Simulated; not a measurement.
C6H18Cl3CrN2⁻, that is Cr(NMe3)2Cl3 with one electron more. The state is a triplet with charge -1. Geometry r2SCAN-D4/def2-SVP, that of the neutral quartet; atoms count from 1.

```tsv
atom	x (Å)	y (Å)	z (Å)
Cr1	0.008	0.009	-0.004
N2	-1.333	0.574	-1.622
C3	-1.309	-0.509	-2.628
C4	-2.712	0.751	-1.115
C5	-0.907	1.839	-2.260
H6	-1.982	-0.258	-3.468
H7	-1.638	-1.446	-2.160
H8	-0.283	-0.626	-3.004
H9	-3.075	-0.194	-0.693
H10	-2.709	1.520	-0.330
H11	-3.372	1.070	-1.944
H12	-0.919	2.643	-1.512
H13	0.111	1.730	-2.652
H14	-1.604	2.086	-3.083
N15	1.334	-0.582	1.618
C16	1.888	-1.912	1.287
C17	2.447	0.379	1.784
C18	0.591	-0.656	2.895
H19	2.593	-2.234	2.077
H20	2.420	-1.852	0.326
H21	1.068	-2.638	1.208
H22	3.043	0.416	0.864
H23	2.035	1.377	1.985
H24	3.082	0.059	2.631
H25	0.168	0.332	3.120
H26	-0.223	-1.386	2.807
H27	1.280	-0.958	3.706
Cl28	1.793	0.226	-1.396
Cl29	-1.393	-1.719	0.533
Cl30	-0.403	1.960	1.030
```

Single mean-field runs in def2-TZVP are fitted with def2-universal-jkfit. The charge -1 triplet is spin-contaminated (final ⟨S²⟩ up to 2.83, 2.00 for a pure state). The highest occupied level of the charge -1 triplet lies above zero (up to 0.14 eV). Its loss leaves the charge 0 quartet, which lies 0.80 eV higher (vertical, at PBE0-D4/def2-TZVP), but this difference is unsure: the triplet itself is doubtful (⟨S²⟩ 2.83, where a pure state has 2.00). At PBE0-D4/def2-TZVP a quintet of charge -1 lies 1.15 eV below the triplet at the same geometry.

Question: Estimate the Mulliken populations of the heavy atoms from the PBE0/def2-TZVP orbitals of the program.

Answer: 
```csv
atom,charge (e),spin (α − β),d electrons
Cr1,0.35,2.05,4.85
N2,-0.16,-0.02,–
C3,-0.26,-0.01,–
C4,-0.25,0.00,–
C5,-0.25,0.00,–
N15,-0.16,-0.05,–
C16,-0.25,0.00,–
C17,-0.25,0.00,–
C18,-0.25,0.00,–
Cl28,-0.59,0.01,–
Cl29,-0.60,0.02,–
Cl30,-0.59,-0.01,–
```
Mulliken values and Mayer orders depend strongly on the basis.

Question: Where does the spin sit?

Answer: Summed by element: Cr 2.05, N -0.07, C -0.01, H 0.01, Cl 0.02, of 2 unpaired in all. Largest on single atoms: Cr1 2.05, N15 -0.05, N2 -0.02.

Question: And the Mayer bond orders between bonded heavy atoms (over 0.3)?

Answer: Cr1–N2 0.44 (2.18 Å); Cr1–N15 0.44 (2.18 Å); Cr1–Cl28 0.73 (2.27 Å); Cr1–Cl29 0.70 (2.29 Å); Cr1–Cl30 0.75 (2.25 Å); N2–C3 0.94 (1.48 Å); N2–C4 0.94 (1.48 Å); N2–C5 0.94 (1.48 Å); N15–C16 0.93 (1.48 Å); N15–C17 0.94 (1.48 Å); N15–C18 0.94 (1.48 Å).
